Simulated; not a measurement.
Species: the nobelium ion No2+. Configuration: [Hg] 5f14 6p5.5 6d0.5 (fractional occupations, a model configuration). Method: scalar-relativistic Kohn-Sham, exchange-only PBE, spin-polarised, spherical densities, point nucleus; open shells are filled with parallel spins first (spin-orbit coupling, left out, can overturn this in heavy ions); computed with a radial shooting solver on a logarithmic mesh with Libxc functionals.

Unscreened Slater integrals over Kohn-Sham orbitals (hartree). They are taken over the spin-up orbitals.

F0(6d,6d): 0.34100
F2(6d,6d): 0.17663
F4(6d,6d): 0.11545
F0(6d,5f): 0.43370
F2(6d,5f): 0.11999
F4(6d,5f): 0.059611
G1(6d,5f): 0.062960
G3(6d,5f): 0.046477
G5(6d,5f): 0.034745
F0(6d,6p): 0.41242
F2(6d,6p): 0.18082
G1(6d,6p): 0.18911
G3(6d,6p): 0.11699
F0(6d,6s): 0.42956
G2(6d,6s): 0.078903
F0(5f,5f): 0.87548
F2(5f,5f): 0.42896
F4(5f,5f): 0.27893
F6(5f,5f): 0.20450
F0(5f,6p): 0.66646
F2(5f,6p): 0.28246
G2(5f,6p): 0.17861
G4(5f,6p): 0.13161
F0(5f,6s): 0.79247
G3(5f,6s): 0.23995
F0(6p,6p): 0.58167
F2(6p,6p): 0.31674
F0(6p,6s): 0.64562
G1(6p,6s): 0.38465
F0(6s,6s): 0.74777

Derived for the open shells (J is the average intra-shell exchange parameter used in DFT+U). 6p: J = F2/5 = 0.06335 hartree. 6d: Racah B = F2/49 - 5 F4/441 = 0.002296 hartree, C = 35 F4/441 = 0.009163 hartree, C/B = 3.99, F4/F2 = 0.654, J = (F2 + F4)/14 = 0.02086 hartree.

Run time: the calculation behind this took 0.52 s of wall time on one thread (processor not recorded).
